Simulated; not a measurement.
A series at Si: from `F[SiH2]C[SiH3]`, ligands are replaced one by one, each step taking up H₂O and setting free H₂; n counts the steps. PBE0-D4/def2-TZVP geometries. Each molecule was computed in one conformer, which needn't be the lowest.

CBS adds triple-zeta CCSD(T) − MP2 to the MP2 limit, frozen cores; atoms without spin–orbit coupling. 

| n | molecule | atomization energy, CCSD(T)/CBS (kJ/mol) |
| --- | --- | --- |
| 0 | `F[SiH2]C[SiH3]` | 3770.5 |
| 1 | `O[SiH](F)C[SiH3]` | 4382.4 |
| 2 | `O[SiH2]C[SiH](O)F` | ? |
| 3 | `O[SiH](O)C[SiH](O)F` | 5611.3 |

Question: By hand: fit a straight line y = ȳ + b (n − n̄) to the 3 given rows and predict n = 2.

Answer: n̄ = 1.333, ȳ = 4588.07; Σ(n − n̄)(y − ȳ) = 2864.03, Σ(n − n̄)² = 4.667, so b = 613.68 kJ/mol a step. Prediction: 4588.07 + (613.68) × (0.667) = 4997.4 kJ/mol.

Question: By hand: compare with the computed value, 4989.5 kJ/mol, and give the steps along the whole series.

Answer: The line misses by -7.9 kJ/mol (computed minus predicted). Steps: 611.9, 607.1, 621.8 kJ/mol.

The steps differ by up to 14.7 kJ/mol, small against a whole step but well beyond the method's doubt, so the ligands' effects don't simply add. The miss is 0.4 % of the series' range. The energies themselves are unsure by some kJ/mol a bond, though much of that is common to the series.

Wall-clock times of runs on species here (11 to 14 atoms): PBE0-D4/def2-TZVP relaxation (4 runs), 13 to 72 s each on 2 to 4 threads, plus one NVIDIA H100 GPU for 2 of the runs; PBE0-D4/def2-TZVP vibrational analysis, 92 s on 4 threads. They ran on various AMD EPYC and Arm Neoverse processors. The hosts and some GPUs were shared with other jobs. The program was a development build.
